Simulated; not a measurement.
Species: the rutherfordium ion Rf3+. Configuration: [Rn] 5f14 7s1. All-electron calculation, scalar-relativistic Kohn-Sham, r2SCAN, spin-polarised, spherical densities, finite nucleus; open shells are filled with parallel spins first (spin-orbit coupling, left out, can overturn this in heavy ions); meta-GGA in the generalised Kohn-Sham scheme; Fermi nuclear charge, rms radius 5.95 fm (estimated from 0.836 A^(1/3) + 0.57 fm). Program: a radial shooting solver on a logarithmic mesh with Libxc functionals.

Local quantities along the radius. ELF = 1/(1 + alpha^2) is the electron localisation function; alpha = (tau - tau_W)/tau_unif compares the Pauli kinetic energy density with that of the uniform gas (summed over spins). tau is taken from the large components.

```
   r/bohr * ELF (the largest magnitude, 1, reaches the edge; | marks zero)
 0.001222 |                                                      *
  0.00167 |                                                      *
 0.002281 |                                                      *
 0.003116 |                                                      *
 0.004257 |                                                     *
 0.005816 |                                                    *
 0.007882 |                                               *
  0.01077 |                               *
  0.01471 |                  *
   0.0201 |                       *
  0.02746 |                                     *
  0.03751 |                                       *
  0.05083 |                         *
  0.06945 |                    *
  0.09487 |                                    *
   0.1296 |                               *
   0.1771 |                  *
   0.2419 |                                     *
   0.3278 |                              *
   0.4479 |                *
   0.6119 |                                  *
   0.8359 |                           *
    1.142 |                          *
    1.548 |                          *
    2.114 |            *
    2.889 |                 *
    3.946 |                                           *
    5.391 |                                                 *
    7.365 |                                             *
```

On this mesh the ELF has minima near r = 0.015, 0.060, 0.18, 0.45, 0.97, 2.5 bohr, which separate the shells, and maxima near 0.032 (0.75), 0.11 (0.69), 0.28 (0.70), 0.61 (0.64), 1.3 (0.52), 5.4 (0.91).

Self-consistent cycle (total energy in hartree, residual of the potential): 1: -38423.41075, 3e+01; 2: -38457.11607, 1e+01; 3: -38463.83747, 2e+00; 4: -38463.63951, 1e+00; 5: -38463.96514, 3e-01; 6: -38464.05356, 7e-02; 7: -38464.05683, 8e-03; 8: -38464.05689, 3e-03; 9: -38464.05691, 4e-04; 10: -38464.05690, 2e-05; 11: -38464.05690, 4e-06.

Time and hardware: the calculation behind this needed 0.37 s of wall time on one thread (processor not recorded).
